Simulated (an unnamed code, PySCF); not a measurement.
C₄H₁₁AlO₂ (SMILES C[O][AlH][O]C(C)C), singlet, geometry from GFN2-xTB (such geometries of metal compounds can be far from the true shape). Base run: CASSCF(4,3)/STO-3G (PySCF).

PySCF was given this input:
```python
from pyscf import gto, scf, mcscf
import numpy

mol = gto.M(
    atom='''
Al   -0.48862147    0.99291741    0.43921078
H    -0.91489775    1.42517744    1.80730811
O    -0.37144765    2.21969851   -0.65630922
C    -0.28223560    3.28531501   -1.55554001
H     0.50753377    3.97272353   -1.24162089
H    -0.05322012    2.91859542   -2.55914003
H    -1.23075754    3.82757293   -1.58532823
O    -0.23249356   -0.61846625    0.23824110
C     0.06382458   -1.98380892    0.20180123
C     0.20778701   -2.51999399    1.62451851
C     1.33928678   -2.21867697   -0.60530029
H    -0.77382058   -2.49902759   -0.29224394
H     1.03275328   -2.01544460    2.12245162
H     0.39775864   -3.59004477    1.60932423
H    -0.70387384   -2.32615307    2.18414975
H     1.21826112   -1.82155364   -1.61026954
H     2.17158898   -1.70538626   -0.12792593
H     1.56030626   -3.28125485   -0.66477670
''',
    basis='sto-3g',
    verbose=4,
)

mf = scf.RHF(mol)
mf.kernel()
mc = mcscf.CASSCF(mf, 3, 4)
mc.fix_spin_(ss=0.0)
mc.kernel()
occ = numpy.linalg.eigvalsh(mc.fcisolver.make_rdm1(mc.ci, mc.ncas, mc.nelecas))[::-1]
ss = mc.fcisolver.spin_square(mc.ci, mc.ncas, mc.nelecas)[0]
print('natural occupations', occ.round(4), ' <S^2>', round(ss, 4))
```

Programs used: unnamed code, PySCF; a row that names a program was run with it.

Each row names what was changed in the base input (with any setting that the change needs).

```json
[
 {"change": "base", "ΔE vs base (kcal/mol)": "0.000", "natural occupations": "2.00 1.98 0.02", "<S^2> of the state": "0.00", "outcome": "converged"},
 {"change": "orbitals = fixed (CASCI); correction = SC-NEVPT2", "ΔE vs base (kcal/mol)": "?", "natural occupations": "2.00 2.00 0.00", "<S^2> of the state": "0.00", "outcome": "converged"},
 {"change": "state_average = 2 states", "ΔE vs base (kcal/mol)": "18.30", "natural occupations": "-", "<S^2> of the state": "-", "outcome": "converged"},
 {"change": "solver = newton", "ΔE vs base (kcal/mol)": "0.000", "natural occupations": "2.00 1.98 0.02", "<S^2> of the state": "0.00", "outcome": "converged"},
 {"change": "code = unnamed", "ΔE vs base (kcal/mol)": "0.208", "natural occupations": "-", "<S^2> of the state": "-", "outcome": "converged"},
 {"change": "active space = 6 electrons, 4 orbitals", "ΔE vs base (kcal/mol)": "-", "natural occupations": "-", "<S^2> of the state": "-", "outcome": "not converged"},
 {"change": "correction = SC-NEVPT2", "ΔE vs base (kcal/mol)": "-180.4", "natural occupations": "2.00 1.98 0.02", "<S^2> of the state": "0.00", "outcome": "converged"},
 {"change": "orbitals = fixed (CASCI)", "ΔE vs base (kcal/mol)": "?", "natural occupations": "2.00 2.00 0.00", "<S^2> of the state": "0.00", "outcome": "converged"},
 {"change": "fix_spin_ = off", "ΔE vs base (kcal/mol)": "0.000", "natural occupations": "2.00 1.98 0.02", "<S^2> of the state": "0.00", "outcome": "converged"},
 {"change": "active space = 6 electrons, 6 orbitals", "ΔE vs base (kcal/mol)": "?", "natural occupations": "?", "<S^2> of the state": "0.00", "outcome": "converged"},
 {"change": "code = unnamed; correction = SC-NEVPT2, all electrons", "ΔE vs base (kcal/mol)": "-180.6", "natural occupations": "-", "<S^2> of the state": "-", "outcome": "converged"}
]
```

Question: Complete the blanks.

Answer: 
- orbitals = fixed (CASCI); correction = SC-NEVPT2, ΔE vs base (kcal/mol): -179.2
- orbitals = fixed (CASCI), ΔE vs base (kcal/mol): 10.02
- active space = 6 electrons, 6 orbitals, ΔE vs base (kcal/mol): -14.63
- active space = 6 electrons, 6 orbitals, natural occupations: 1.99 1.99 1.98 0.02 0.01 0.01

Active orbitals are taken around the Fermi level unless the row says otherwise; CASSCF can end in different local minima, and two programs can end on different orbitals. State-averaged rows give the lowest state.

The unnamed code warned in this series: other orbitals give a lower active-space energy.
